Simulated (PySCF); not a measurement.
Members of one family of related compounds. Method used: TDDFT PBE0/def2-SVPD, vertical, gas phase, core orbitals frozen in the response, def2 core potentials past Kr in PySCF. Geometries: PBE0-D3(BJ)/def2-SVP; one conformer of each isolated species. Triplets are in the Tamm–Dancoff approximation. Atoms past krypton carry core potentials; spin–orbit coupling is left out.

Question: Rank by computed HOMO–LUMO gap, highest first.
A. SnEt2(vinyl)2 (`C=[CH][Sn]([CH2]C)([CH]=C)[CH2]C`)
B. SnEt2I2 (`[I][Sn]([I])([CH2]C)[CH2]C`)
C. SnEt2(SiH3)2 (`[SiH3][Sn]([SiH3])([CH2]C)[CH2]C`)
D. SnEt2(OMe)2 (`C[CH2][Sn]([O]C)([CH2]C)[O]C`)

Answer: C (7.07 eV), D (6.85 eV), A (6.70 eV), B (5.58 eV).

| SMILES | gap (eV) | LUMO (eV) | α (au) | S1 (eV) | T1 (eV) | first f ≥ 0.01 (nm) | S1 mainly |
| --- | --- | --- | --- | --- | --- | --- | --- |
| C[CH2][Sn]([SiH3])([SiH3])[CH2]C | 7.07 | -0.16 | 158.8 | 6.06 | 5.27 | 203 | H→L+1 (93%) |
| C[CH2][Sn]([CH2]C)([O]C)[O]C | 6.85 | -0.24 | 122.3 | 5.69 | 5.14 | 218 | H→L (61%) |
| C=[CH][Sn]([CH]=C)([CH2]C)[CH2]C | 6.70 | -0.26 | 138.7 | 5.73 | 4.19 | 216 | H→L (79%) |
| C[CH2][Sn]([I])([I])[CH2]C | 5.58 | -1.73 | 166.3 | 4.48 | 4.02 | 277 | H→L (96%) |

H and L stand for HOMO and LUMO.

Time and hardware: 4 timed runs behind this (TDDFT PBE0/def2-SVPD; inputs of 17 to 25 atoms) took 1.7 to 4.1 min of wall time each, on one thread of AMD EPYC or Intel Xeon at 2.8 GHz. The hosts were shared with other jobs.
